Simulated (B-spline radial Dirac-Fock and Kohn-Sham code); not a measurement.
**Bk²⁺ 5d3/2: cross section and angular parameters**

System: Bk²⁺, [Rn] 5f9; threshold 151.3 eV (orbital energy of the model). Level of theory: Dirac-Hartree-Slater photoionisation with a Latter tail; cross sections with all multipoles, angular parameters from the dipole term and its interference with E2; a radial finite-basis atomic code.

```csv
hν (eV),σ (kb),β,γ,δ
180,897,0.976,-0.072,-0.020
186,764,1.156,-0.142,-0.017
242,213,1.511,-0.304,0.070
281,123,0.705,0.428,-0.038
300,105,0.210,0.537,-0.076
313,97.7,-0.093,0.512,-0.084
345,?,?,?,?
608,88.5,-0.176,0.034,0.098
1253.6,49.1,0.806,0.187,0.010
2000,24.5,1.144,0.010,0.000
2500,16.6,1.253,-0.040,0.008
2984.4,11.8,1.321,-0.042,0.017
3350,9.32,1.357,-0.022,0.023
3560,8.20,1.373,-0.004,0.027
3750,7.34,1.385,0.015,0.031
5110,3.65,1.438,0.207,0.052
5410,3.19,1.444,0.257,0.056
5430,3.16,1.444,0.260,0.056
6000,2.48,1.451,0.358,0.064
7400,1.46,1.454,0.606,0.080
9360,0.776,1.439,0.941,0.101
12100,0.375,1.403,1.361,0.129
```

Q: Give the values at 345 eV.

A: σ = 88.8 kb, β = -0.609, γ = 0.290, δ = -0.058.

Values without a named source are computed, but for edge energies of neutral atoms, which are taken from tables.
